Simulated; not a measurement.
Computed with an electronic-structure code on PBE0-D4/def2-TZVP structures; ΔE is electronic, products minus reactants. CBS: MP2 limit from def2 TZ/QZ plus the TZ coupled-cluster correction, frozen cores. This one scheme is used for every species. Double bonds are as drawn, so ΔE can hold a change between cis and trans. Functionals use def2-TZVPP. B3LYP here is the variant with VWN-RPA as its local correlation; programs differ in this. HSE06 is defined as in plane-wave codes.

Reaction (formal exchange of groups at a C–C bond): `CC(F)(F)F` + `C/C(F)=C\F` → `C/C(F)=C(\F)C(F)(F)F` + CH₄

| level | ΔE (kcal/mol) | difference from CCSD(T)/CBS |
| --- | --- | --- |
| PBE0-D4 | 5.6 | -1.1 |
| r2SCANh-D4 | 5.0 | -1.7 |
| HSE06-D4 | 5.6 | -1.1 |
| BHLYP-D4 | 6.5 | -0.2 |
| PBE-QIDH | 6.4 | -0.3 |
| PBE0 | 6.3 | -0.4 |
| B3LYP | 6.7 | 0.0 |
| r2SCAN0 | 5.9 | -0.8 |
| HSE06 | 6.3 | -0.4 |
| HF/def2-SVP | 8.0 | 1.3 |
| MP2/def2-TZVPP | 6.0 | -0.7 |
| CCSD/def2-TZVPP | 6.6 | -0.1 |
| CCSD(T)/def2-TZVPP | 5.9 | -0.8 |
| HF/def2-QZVPP | 9.0 | 2.3 |
| MP2/def2-QZVPP | 6.5 | -0.2 |
| HF/CBS(def2) | 9.0 | 2.3 |
| CCSD(T)/CBS | 6.7 | 0 |

Largest T1 diagnostic among the species: 0.012.

Leaving LDA and LC-ωPBE aside and taking each functional with its dispersion term where it has one, the values, not all of them listed here, spread over 2.4 kcal/mol, from B97M-V to BHLYP-D4. LDA lies −1.5 kcal/mol from PBE without D4. From BLYP to BHLYP (50 % exact exchange), in def2-TZVPP and without D4, ΔE moves by +1.2 kcal/mol. At CCSD(T), def2-SVP lies −2.4 kcal/mol from the extrapolated value and def2-TZVPP −0.8 kcal/mol.

CCSD(T)/CBS has its own doubt, a few kJ/mol and more with outer-core shells, so smaller differences from it don't rank the levels.

Wall-clock times of runs on species here (5 to 12 atoms): PBE0-D4/def2-TZVPP single point (4 runs), 0.25 to 5.5 s each on 2 threads, plus one NVIDIA H100 GPU for one of the runs; PBE0-D4/def2-TZVP vibrational analysis (4 runs), 1.7 s to 2.8 min each on 2 threads, plus one NVIDIA H100 GPU for one of the runs. The processor was AMD EPYC 7R13 (where recorded). Some hosts and some GPUs were shared with other jobs. The program was a development build.
